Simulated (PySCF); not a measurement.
**Distorted geometries of [La(C4H4)]+**

[La(C4H4)]+ (singlet). PySCF 2.14.0, RKS B3LYP, La lcecp-1-SVP with ECP46, C def2-SVP, H def2-SVP; non-relativistic Hamiltonian with scalar-relativistic core potentials where named; density fitting; no spin-orbit coupling. Relaxed geometry:

```xyz
9

La    0.0000    0.0000   -0.6010
C     1.0274    0.0000    1.7386
C     0.0000    1.0274    1.7386
C    -1.0274    0.0000    1.7386
C     0.0000   -1.0274    1.7386
H     2.1088    0.0000    1.8906
H     0.0000    2.1088    1.8906
H    -2.1088    0.0000    1.8906
H     0.0000   -2.1088    1.8906
```

Q: Order these distorted geometries by energy above the relaxed one, lowest first.
A.
```xyz
9

La    0.0150    0.1610   -0.6578
C     1.0077   -0.1977    1.7588
C     0.0727    0.8717    1.7347
C    -1.0516    0.1322    1.7335
C     0.0919   -0.9482    1.8495
H     2.1349   -0.1110    1.9393
H    -0.0511    2.1264    1.7529
H    -2.0767    0.0544    1.8873
H    -0.1428   -2.0888    1.9179
```
B.
```xyz
9

La    0.0234    0.0563   -0.5279
C     1.2665    0.1159    1.7729
C    -0.0181    1.0428    1.7715
C    -1.1591    0.0796    1.4962
C    -0.0251   -1.0914    1.7067
H     2.0617   -0.1904    1.8644
H    -0.0007    2.0060    2.0291
H    -2.1578   -0.0069    1.9552
H     0.0092   -2.0119    1.8479
```
C.
```xyz
9

La   -0.0095    0.0008   -0.6245
C     1.0817    0.0477    1.7373
C    -0.0051    0.9877    1.7735
C    -0.9984    0.0473    1.7652
C    -0.0399   -1.0308    1.7208
H     2.1383   -0.0005    1.8982
H     0.0011    2.0575    1.9025
H    -2.1097    0.0190    1.8640
H    -0.0585   -2.1287    1.8790
```

A: C (0.32 eV), A (3.62 eV), B (5.36 eV).

Q: Which forces (eV/Å) act in the one that lies 3.62 eV up?

A: 
```
La   -0.26  -0.30   1.06
C    15.12  11.30  -0.06
C     0.72  10.55  -0.83
C     1.41  -5.18  -0.87
C   -16.04 -14.78   0.19
H    -1.52  -0.66  -0.39
H     1.45  -2.94   0.21
H    -1.89   0.35   0.58
H     1.02   1.66   0.11
```
Forces carry noise of the integration grid, about 0.01 to 0.03 eV/Å.

Timing: 4 timed runs behind this (inputs of 9 atoms) needed 6.2 to 41 s of wall time each, on 2 threads of Intel Xeon 6975P-C (Granite Rapids). The hosts were shared with other jobs.
